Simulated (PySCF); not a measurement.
# Working out the ionisation energy of At⁺

At⁺ [Xe] 4f14 5d10 6s2 6p4 (3P) → At²⁺ [Xe] 4f14 5d10 6s2 6p3 (4S). Calculation: PySCF 2.14, in aug-cc-pVTZ-PP with ECP60MDF; a scalar-relativistic core potential. Frozen: 5s2 5p6 5d10. Energies in hartree (1 hartree = 27.21139 eV):

```csv
part,At⁺ (lower),At²⁺ (upper)
UHF,-261.030308,-260.418725
MP2 opposite-spin,-0.057818,-0.037899
MP2 same-spin,-0.017169,-0.014431
```

Q: What does Hartree-Fock give?

A: (-260.418725) − (-261.030308) = 0.611583 hartree = 16.642 eV.

Q: What do MP2 and SCS-MP2 (6/5 opposite-spin, 1/3 same-spin) give?

A: The opposite-spin parts differ by 0.542 eV and the same-spin parts by 0.075 eV. MP2: 16.642 + (0.542) + (0.075) = 17.259 eV. SCS-MP2: 16.642 + 1.2 × (0.542) + (0.075)/3 = 17.317 eV.

Reference: 17.88 ± 0.02 eV (semi-empirical (NIST evaluation); NIST Atomic Spectra Database, ionization energies), between the lowest levels; spin-orbit coupling is absent from the calculation.

What remains against the reference includes basis incompleteness, the frozen core and correlation beyond second order.
